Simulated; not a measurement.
All-electron atom: the niobium ion Nb+ in [Kr] 4d4.

All-electron calculation, scalar-relativistic Kohn-Sham, BLYP, spin-polarised, spherical densities, finite nucleus; open shells are filled with parallel spins first (spin-orbit coupling, left out, can overturn this in heavy ions); Fermi nuclear charge, rms radius 4.324 fm. Program: a radial shooting solver on a logarithmic mesh with Libxc functionals.

Energy parts (eV):
part                       energy
total                 -103945.273
kinetic                107027.767
electron-nucleus      -250166.325
Hartree                 42435.683
exchange-correlation    -3242.399

Orbitals (lengths in bohr, moments of r in powers of bohr; r(max) is where P^2 peaks; r(90%) holds 90 % of the orbital's charge):
orbital  occ.  eigenvalue (eV)   r(max)  r(90%)
1s down     1        -18817.68  0.02349  0.0646
1s up       1        -18817.67  0.02349  0.0646
2s up       1        -2637.282   0.1332   0.244
2s down     1        -2636.949   0.1332   0.244
2p up       3        -2355.825   0.1064   0.224
2p down     3        -2355.578   0.1064   0.224
3s up       1        -444.6524   0.3956   0.656
3s down     1        -444.4688   0.3956   0.656
3p up       3        -352.6933   0.3893   0.675
3p down     3        -352.4894   0.3893   0.675
3d up       5        -202.2972   0.3342   0.695
3d down     5        -201.9848   0.3344   0.694
4s up       1         -65.1977    1.033    1.70
4s down     1         -63.2947    1.028    1.69
4p up       3         -41.4342    1.126    1.95
4p down     3         -39.3183    1.119    1.94
4d up       4          -9.8943    1.500    3.31
4d down     0          -7.8235    1.501    3.56

The highest occupied level is 4d up at -9.894 eV. Summed over all electrons, <r^2> = 39.44 bohr^2, which gives a Langevin (diamagnetic) susceptibility term of -31.2 x 10^-6 cm^3/mol. Spin moment in Bohr magnetons: 4.

Run time: the run behind this took 0.16 s of wall time on one thread (processor not recorded).
